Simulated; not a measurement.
Consider the redistribution: `C=C(F)[SiH](O)F` + `F[SiH3]` → `O[SiH](F)F` + `C=C(F)[SiH3]`.

Gas-phase electronic energies from the program, PBE0-D4/def2-TZVP geometries. CCSD(T)/CBS is the MP2 limit (def2-TZVPP, def2-QZVPP) plus CCSD(T) − MP2 in def2-TZVPP, frozen cores. This one scheme is used for every species. Functionals use def2-TZVPP. HSE06 is defined as in plane-wave codes. One conformer a species, not always the lowest.

```json
{"level": "LDA (SPW92)", "ΔE (kcal/mol)": "-8.7", "difference from CCSD(T)/CBS": "-1.1"}
{"level": "r2SCAN0-D4", "ΔE (kcal/mol)": "-7.9", "difference from CCSD(T)/CBS": "-0.3"}
{"level": "HSE06-D4", "ΔE (kcal/mol)": "-7.6", "difference from CCSD(T)/CBS": "0.0"}
{"level": "revPBE", "ΔE (kcal/mol)": "-7.5", "difference from CCSD(T)/CBS": "0.1"}
{"level": "r2SCAN", "ΔE (kcal/mol)": "-7.9", "difference from CCSD(T)/CBS": "-0.3"}
{"level": "CAM-B3LYP", "ΔE (kcal/mol)": "-7.4", "difference from CCSD(T)/CBS": "0.2"}
{"level": "LC-ωPBE", "ΔE (kcal/mol)": "-7.6", "difference from CCSD(T)/CBS": "0.0"}
{"level": "RPA@PBE/def2-TZVPP", "ΔE (kcal/mol)": "-6.7", "difference from CCSD(T)/CBS": "0.9"}
{"level": "CCSD(T)/def2-TZVPP", "ΔE (kcal/mol)": "-7.6", "difference from CCSD(T)/CBS": "0.0"}
{"level": "HF/def2-QZVPP", "ΔE (kcal/mol)": "-7.3", "difference from CCSD(T)/CBS": "0.3"}
{"level": "CCSD(T)/CBS", "ΔE (kcal/mol)": "-7.6", "difference from CCSD(T)/CBS": "0"}
```

(1) What do rigid-rotor, harmonic-oscillator terms from PBE0-D4/def2-TZVP frequencies (298.15 K, 1 bar) make of the CCSD(T)/CBS value? (An estimate is asked.)

Largest T1 diagnostic among the species: 0.013.

## Answers

(1) The calculation gave: ΔZPE = -0.1 kcal/mol, ΔH = -7.8 kcal/mol, ΔS = 11 J/(mol·K), ΔG = -8.5 kcal/mol.

Leaving LDA and LC-ωPBE aside and taking each functional with its dispersion term where it has one, the values, not all of them listed here, spread over 1.3 kcal/mol, from r2SCAN0-D4 to BLYP-D4. LDA lies −1.0 kcal/mol from PBE without D4.

CCSD(T)/CBS has its own doubt, a few kJ/mol and more with outer-core shells, so smaller differences from it don't rank the levels.

Wall-clock times of runs on species here (5 to 10 atoms): HSE06-D4/def2-TZVPP single point (2 runs), 0.7 to 2.1 s each on 2 threads; PBE0-D4/def2-TZVPP single point (4 runs), 0.55 to 3.3 s each on 2 to 4 threads; r2SCAN0-D4/def2-TZVPP single point (4 runs), 1.2 to 5.5 s each on 2 to 4 threads; CCSD(T)/def2-QZVPP single point, 13 s on 2 threads; PBE0-D4/def2-TZVP relaxation (4 runs), 2.8 to 38 s each on 2 to 4 threads; PBE0-D4/def2-TZVP vibrational analysis (4 runs), 7.5 s to 2.7 min each on 2 to 4 threads. They ran on Arm Neoverse V1 or Arm Neoverse V2 (where recorded). Some hosts were shared with other jobs. The program was a development build.
